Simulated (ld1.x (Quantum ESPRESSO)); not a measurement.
**Tc: TM pseudisation with LDA (PZ), scalar-relativistic reference atom.**

ld1.x (Quantum ESPRESSO) 7.5 input, shortened:

```
&input
   title='Tc', zed=43., rel=1, dft='PZ', iswitch=3,
   config='[Kr] 4d5 4f-2 5s2 5p0'
 /
 &inputp
   pseudotype=2, tm=.true., lloc=1,
   nlcc=.true., rcore=0.90
 /
4
5S  1  0   2.00   0.00  2.80  2.80  0.0
4D  3  2   5.00   0.00  1.75  1.75  0.0
4F  4  3  -2.00  -0.05  2.40  2.40  0.0
4P  2  1   6.00   0.00  1.25  1.25  0.0
 &test
   configts(1)='4p6 4d5 5s2 5p0'
 /
```

All-electron outer shells of the reference configuration (LDA (PZ), scalar-relativistic, ld1.x):

```tsv
shell	level (eV)	outermost node (bohr)	outermost maximum (bohr)
3d	-250.19	–	0.31
4s	-73.39	0.50	0.95
4p	-45.40	0.51	1.03
4d	-6.81	0.50	1.27
5s	-5.27	1.28	2.72
5p	-1.53	1.45	3.63
```

(1) Estimate the cutoffs (Ry, on a coarse ladder) from which the occupation-weighted sum of valence levels, in a spherical-Bessel basis at the reference potential, stays within 10 and 1 mRy of its value at 400 Ry.

(2) Does the potential have ghost states?

(3) Which valence shell sets the plane-wave cutoff?

(4) Tests: 4p6 4d5 5s1 5p0; 4p6 4d5 5s0 5p0; 4p6 4d4 5s0 5p0; 4p6 4d4 5s2 5p0; 4p6 4d5.5 5s1.5 5p0; 4p6 4d5 5s0 5p1; 4p6 4d5 5s0 5p2. Which has the largest error in its energy relative to the reference configuration, and how large is it?

Answers

(1) 100 Ry and 140 Ry.

(2) Ghost state, extra bound levels that the all-electron valence spectrum of the same l lacks: s at -23.0 eV. A true bound ghost makes a file unfit for plane-wave use.

(3) 4p: its level needs 110 Ry to come within 1 mRy, against 50 Ry for 4d.

(4) 4p6 4d4 5s2 5p0, with -49 meV (all-electron minus pseudo) on +11.80 eV.

The run behind this took 1.6 s of wall time on one thread (processor not recorded).
